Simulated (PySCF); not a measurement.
Al2(mu-H)2(Br)4 (Al2Br4H2), SMILES [Br][AlH][Br].[Br][AlH][Br] (of the two monomers; the molecule is their bridged dimer), neutral, multiplicity 1.

The structure is a stationary point at PBE-D3(BJ)/def2-SVP. The isomer is the one that the SMILES or the coordinates give; other isomers of the formula were not compared.

Computed with PBE/def2-TZVP (PySCF).

Isolated molecule, no solvent.

```yaml
total_energy: -10781.16632 hartree
point_group: D2h
highest_occupied_level: -7.48 eV
lowest_empty_level: -2.83 eV
orbital_gap: 4.65 eV
dipole_moment: 0.00 D
quadrupole, principal values (traceless, Buckingham form, about the centre of nuclear charge): -4.33, -2.31, 6.63 D·Å
```
